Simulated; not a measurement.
Initial-state core-level shifts of neutral tennessine when its valence configuration changes from [Rn] 5f14 6d10 7s2 7p5. Method: scalar-relativistic Kohn-Sham, PBE, spin-polarised, spherical densities, finite nucleus; open shells are filled with parallel spins first (spin-orbit coupling, left out, can overturn this in heavy ions); Fermi nuclear charge, rms radius 6.13 fm (estimated from 0.836 A^(1/3) + 0.57 fm); computed with a radial shooting solver on a logarithmic mesh with Libxc functionals. Shifts are changes of the shell-averaged eigenvalues in eV (positive: less bound); the change of the density at the nucleus, which sets a Mossbauer isomer shift, is in e/bohr^3, on a base of 6.518e+07.

\begin{tabular}{lrrrrr}
valence & 3s & 4p & 5p & 6s & density at nucleus \\ \hline
5f14 6d9 7s2 7p6 & -5.088 & -5.009 & -4.897 & -4.671 & +665 \\
5f13 6d10 7s2 7p6 & -17.039 & -16.288 & -14.414 & -9.670 & +2190 \\
5f14 6d10 7s1.5 7p5.5 & -1.170 & -1.173 & -1.167 & -1.147 & -2313 \\
5f14 6d10 7s1 7p6 & -2.324 & -2.331 & -2.318 & -2.276 & -4672 \\
5f14 6d9.5 7s1.5 7p6 & -3.700 & -3.664 & -3.603 & -3.471 & -2030 \\
\end{tabular}

Time and hardware: 6 timed runs behind this took 0.38 to 0.4 s of wall time each (median 0.4 s), on one thread (processor not recorded).
